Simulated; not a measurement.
Isoelectronic series with 56 electrons, all held in the configuration [Xe] 6s2, which need not be the ground one along the series. All-electron calculation, Dirac Kohn-Sham, PBE, spin-unpolarised, spherical densities, point nucleus. Program: a radial shooting solver on a logarithmic mesh with Libxc functionals. Total energies (hartree) and orbital eigenvalues (eV):

ion    E (hartree)      6s1/2      5p3/2      5p1/2      5s1/2
Ba      -8139.3267    -3.2293   -18.0936   -20.1647   -33.6323
Pr3+    -9240.0131   -25.4316   -57.3459   -61.1200   -78.9077
Sm6+   -10421.9523   -58.0433  -110.1876  -116.2829  -138.4605
Tb9+   -11686.7234   -99.5542  -174.8095  -183.9542  -210.5870
Er12+  -13036.2421  -149.4733  -250.5793  -263.6347  -294.8011
Lu15+  -14472.7196  -207.6010  -337.1871  -355.1680  -390.9612
W18+   -15998.6720  -273.8742  -434.4650  -458.5620  -499.0898
Ir21+  -17616.9513  -348.3092  -542.3216  -573.9256  -619.3108
Hg24+  -19330.7894  -430.9777  -660.7121  -701.4428  -751.8237
Bi27+  -21143.8583  -521.9954  -789.6217  -841.3609  -896.8928
Rn30+  -23060.3466  -621.5170  -929.0571  -993.9880  -1054.845
Ac33+  -25085.0583  -729.7354  -1079.040  -1159.694  -1226.070
U36+   -27223.5397  -846.8833  -1239.606  -1338.917  -1411.031
Am39+  -29482.2465  -973.2374  -1410.795  -1532.171  -1610.270

Timing: 14 timed runs behind this took 0.14 to 0.15 s of wall time each (median 0.15 s), on one thread (processor not recorded).
